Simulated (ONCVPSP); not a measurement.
Pseudopotential generation for Md (Z = 101): ONCV, PBE, fully relativistic.

Input for ONCVPSP 4.0.1:

```
# ATOM AND REFERENCE CONFIGURATION
# atsym  z   nc   nv     iexc    psfile
  Md 101.00   15    3        4      upf
#
#   n    l    f
    1    0    2.00
    2    0    2.00
    2    1    6.00
    3    0    2.00
    3    1    6.00
    3    2   10.00
    4    0    2.00
    4    1    6.00
    4    2   10.00
    4    3   14.00
    5    0    2.00
    5    1    6.00
    5    2   10.00
    6    0    2.00
    6    1    6.00
    5    3   12.00
    6    2    1.00
    7    0    2.00
#
# PSEUDOPOTENTIAL AND OPTIMIZATION
# lmax
    3
#
#   l,   rc,      ep,       ncon, nbas, qcut
    0    3.20    0.00    4    7    2.00
    1    3.30    0.05    3    7    2.10
    2    2.65    0.00    4    8    4.00
    3    1.45    0.00    4    9   10.10
#
# LOCAL POTENTIAL
# lloc, lpopt,  rc(5),   dvloc0
    3    5    1.45    0.00
#
# VANDERBILT-KLEINMAN-BYLANDER PROJECTORs
# l, nproj, debl
    0    3    2.30
    1    3    0.50
    2    2    2.00
    3    0    1.00
#
# MODEL CORE CHARGE
# icmod, fcfact, rcfact
    3    5.50    1.45
#
# LOG DERIVATIVE ANALYSIS
# epsh1, epsh2, depsh
   -2.00    5.00    0.02
#
# OUTPUT GRID
# rlmax, drl
    6.00    0.01
#
# TEST CONFIGURATIONS
# ncnf
    4
# nvcnf
#   n    l    f
    3
    5    3   13.00
    6    2    0.00
    7    0    2.00
#
    3
    5    3   13.00
    6    2    0.00
    7    0    1.00
#
    3
    5    3   13.00
    6    2    0.00
    7    0    0.00
#
    4
    5    3   13.00
    6    2    0.00
    7    0    1.00
    7    1    1.00
#
```

Command:

```bash
oncvpspr.x < Md.dat > Md.out
```

The program printed (shortened: citation, most of the input echo, consistency checks and plot data are left out):

```
[... start of the log left out ...]
         0.00010     0.00272      112.25
         0.00001     0.00027      171.66

Construct Vanderbilt / Kleinmman-Bylander projectors

B matrix Hermiticity error, ll=  0  kap= -1
   1   2    9.5780D-05
   1   3   -1.5206D-04
   2   3    1.4975D-04

  Orthonormal projector coefficients  1.8043E+01  3.1411E+00  9.0133E-01

B matrix Hermiticity error, ll=  1  kap= -2
   1   2    2.0462D-05
   1   3   -3.9984D-05
   2   3    2.4168D-05

  Orthonormal projector coefficients -1.7757E+01  5.9859E+00  6.6854E-01

B matrix Hermiticity error, ll=  1  kap=  1
   1   2    2.1973D-05
   1   3   -4.3115D-05
   2   3    2.5565D-05

  Orthonormal projector coefficients  1.6891E+01  3.2058E+00  2.3138E-01

B matrix Hermiticity error, ll=  2  kap= -3
   1   2   -1.1555D-04

  Orthonormal projector coefficients  9.9350E+00  6.2057E-01

B matrix Hermiticity error, ll=  2  kap=  2
   1   2   -1.3184D-04

  Orthonormal projector coefficients  1.1221E+01  1.3025E+00
oncvpsp_r: lschvkbb convergence ERROR, n= 4  l= 3
```

The run stopped because the bound-state solver with the separable projectors failed.

The run took about 5.6 s on one core of a shared server CPU.
